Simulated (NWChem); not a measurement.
Species: AlH5O; SMILES of its parts O.[AlH3]

```xyz
7

Al     0.0374    -0.7833     0.0247
H      1.2168    -1.2298    -0.9507
H      0.2747    -0.8985     1.6082
H     -1.4731    -0.8911    -0.5081
O      0.1179     1.2734    -0.0349
H      0.2658     1.6282     0.8583
H     -0.7313     1.6321    -0.3444
```
Atoms are numbered in this order, from 1.

Level: B3LYP/6-31G* (spherical d) (NWChem), optimised geometry, unscaled harmonic frequencies. 

| frequency (cm⁻¹) | IR intensity (km/mol) |
|---|---|
| 83 | 45.2 |
| 369 | 8.5 |
| 372 | 19.0 |
| 401 | 143.9 |
| 547 | 212.3 |
| 721 | 0.0 |
| 772 | 358.8 |
| 788 | 247.7 |
| 792 | 289.6 |
| 1682 | 104.4 |
| 1865 | 360.8 |
| 1872 | 161.5 |
| 1914 | 200.0 |
| 3708 | 69.8 |
| 3812 | 131.1 |

- zero-point energy = 28.1 kcal/mol
- thermal correction to the enthalpy at 298.15 K (with zero-point energy) = 32.0 kcal/mol
- heat capacity Cv = 16.5 cal/(mol K)
- entropy at 298.15 K and 1 atm (symmetry number 1) = 67.7 cal/(mol K)
- dipole moment = 4.70 D

Rigid rotor and harmonic oscillator; modes under 100 cm⁻¹ make the entropy uncertain.
